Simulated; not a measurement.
The gradient vanishes at this geometry of W(O)2(OH)2 (point group C2v).

```xyz
7

W      0.0000     0.2794     0.0000
O      0.0002     2.0137     0.0000
O     -0.0002    -1.5317     0.0000
O     -1.9016     0.2321     0.0000
H     -2.3614    -0.6123     0.0000
O      1.9016     0.2317     0.0000
H      2.3613    -0.6127     0.0000
```
Charge 0, spin multiplicity 3.

### Question
Is this stationary point a minimum or a saddle point for PBE0/def2-TZVP with def2 ECPs, unrestricted? Give the evidence from the Hessian.

### Answer
First-order saddle, 183i cm⁻¹. Harmonic wavenumbers (cm⁻¹): 183i, 80, 182, 247, 356, 461, 641, 653, 657, 665, 684, 737, 916, 3880, 3884. The lowest imaginary mode moves mainly H7, H5, O3, O2, O4 and O6, out of the plane. Stepping along it and relaxing lowers the energy by 143.3 kJ/mol: the bonds are kept (that point against this one: O–W 1.69/1.87/1.91/1.92 against 1.73/1.81/1.90 Å; sorted bond angles differing by up to 60°, perhaps another electronic state), and the point group is then C1 (minimum). A relaxation from another start ends 0.98 kJ/mol lower than that C1 minimum (same bonds; the lower end against that minimum: another conformation, H–O–W–O torsions 0/19/87/131/134/141° against 24/43/44/83/137/176°; C1). At the saddle and at both minima <S²> = 2.01. Spin–orbit coupling is left out, which matters for heavy atoms. The multiplicity was held at 3; other spin states were not computed. The ground state of this d⁰ W(VI) molecule is a closed-shell singlet, so these points lie on an excited triplet surface.
